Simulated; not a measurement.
Species: Cf. Configuration: [Xe] 4f14 5d10 5f10 6s1.75 6p6 7s2 7p0.25 (fractional occupations, a model configuration).

Calculated with a radial shooting solver on a logarithmic mesh with Libxc functionals: scalar-relativistic Kohn-Sham, LDA (Slater exchange, Perdew-Wang correlation), spin-polarised, spherical densities, finite nucleus; open shells are filled with parallel spins first (spin-orbit coupling, left out, can overturn this in heavy ions); Fermi nuclear charge, rms radius 5.84 fm (estimated from 0.836 A^(1/3) + 0.57 fm).

Energy parts (hartree):
part                       energy
total                 -32896.6589
kinetic                39750.2214
electron-nucleus      -84270.4086
Hartree                12137.6961
exchange-correlation    -514.1677

Orbitals (lengths in bohr, moments of r in powers of bohr; r(90%) holds 90 % of the orbital's charge):
| orbital | occ. | eigenvalue (hartree) | <1/r> | <r^4> | r(90%) | <r> |
|---|---|---|---|---|---|---|
| 1s up | 1 | -4975.492 | 137.9 | 1.392e-07 | 0.0231 | 0.01241 |
| 1s down | 1 | -4975.491 | 137.9 | 1.392e-07 | 0.0231 | 0.01241 |
| 2s up | 1 | -953.7084 | 32.56 | 0.00001844 | 0.0815 | 0.05202 |
| 2s down | 1 | -953.7067 | 32.56 | 0.00001844 | 0.0815 | 0.05202 |
| 2p up | 3 | -774.1259 | 26.20 | 0.00001795 | 0.0809 | 0.04936 |
| 2p down | 3 | -774.1243 | 26.20 | 0.00001795 | 0.0809 | 0.04936 |
| 3s up | 1 | -245.6341 | 11.93 | 0.0006486 | 0.198 | 0.1344 |
| 3s down | 1 | -245.6152 | 11.93 | 0.0006486 | 0.198 | 0.1344 |
| 3p up | 3 | -196.5041 | 10.16 | 0.0008131 | 0.210 | 0.1401 |
| 3p down | 3 | -196.4845 | 10.16 | 0.0008131 | 0.210 | 0.1401 |
| 3d up | 5 | -157.8165 | 9.354 | 0.0006333 | 0.198 | 0.1279 |
| 3d down | 5 | -157.8004 | 9.354 | 0.0006333 | 0.198 | 0.1278 |
| 4s up | 1 | -64.82565 | 5.228 | 0.01270 | 0.413 | 0.2891 |
| 4s down | 1 | -64.81138 | 5.227 | 0.01269 | 0.413 | 0.2891 |
| 4p up | 3 | -48.81157 | 4.518 | 0.01823 | 0.453 | 0.3142 |
| 4p down | 3 | -48.79817 | 4.518 | 0.01822 | 0.453 | 0.3142 |
| 4d up | 5 | -34.09639 | 4.078 | 0.02246 | 0.479 | 0.3249 |
| 4d down | 5 | -34.08165 | 4.079 | 0.02244 | 0.479 | 0.3248 |
| 4f up | 7 | -19.01548 | 3.741 | 0.02340 | 0.485 | 0.3157 |
| 4f down | 7 | -18.99536 | 3.741 | 0.02335 | 0.485 | 0.3156 |
| 5s up | 1 | -14.84344 | 2.411 | 0.2106 | 0.831 | 0.5894 |
| 5s down | 1 | -14.78397 | 2.415 | 0.2096 | 0.830 | 0.5887 |
| 5p up | 3 | -9.72986 | 2.056 | 0.3555 | 0.948 | 0.6673 |
| 5p down | 3 | -9.65646 | 2.060 | 0.3536 | 0.947 | 0.6663 |
| 5d up | 5 | -4.74775 | 1.721 | 0.6954 | 1.12 | 0.7736 |
| 5d down | 5 | -4.66299 | 1.725 | 0.6933 | 1.12 | 0.7725 |
| 6s up | 1 | -2.16525 | 1.023 | 5.103 | 1.84 | 1.297 |
| 6s down | 0.75 | -2.08608 | 1.016 | 5.254 | 1.86 | 1.304 |
| 6p up | 3 | -0.97330 | 0.7888 | 14.18 | 2.38 | 1.641 |
| 6p down | 3 | -0.91617 | 0.7771 | 15.13 | 2.42 | 1.663 |
| 5f up | 7 | -0.25085 | 1.147 | 7.141 | 1.90 | 1.175 |
| 7s up | 1 | -0.17825 | 0.3326 | 409.6 | 5.56 | 3.759 |
| 5f down | 3 | -0.16932 | 1.129 | 9.325 | 1.98 | 1.209 |
| 7s down | 1 | -0.16806 | 0.3267 | 439.3 | 5.65 | 3.823 |
| 6d up | 0 | -0.06844 | 0.3990 | 429.0 | 5.51 | 3.335 |
| 6d down | 0 | -0.05214 | 0.3732 | 605.3 | 5.98 | 3.585 |
| 7p up | 0.25 | -0.04871 | 0.2092 | 2775 | 8.95 | 5.916 |
| 7p down | 0 | -0.04310 | 0.2042 | 3157 | 9.24 | 6.078 |

The highest occupied level is 7p up at -1.325 eV. The configuration is held as typed, so some empty levels lie below it. The electron density at the nucleus is 1.144e+07 e/bohr^3 (large components only). Spin moment in Bohr magnetons: 4.5. The density falls to 0.001 e/bohr^3 at r = 5.13 bohr.

Cost: the run behind this took 0.51 s of wall time on one thread (processor not recorded).
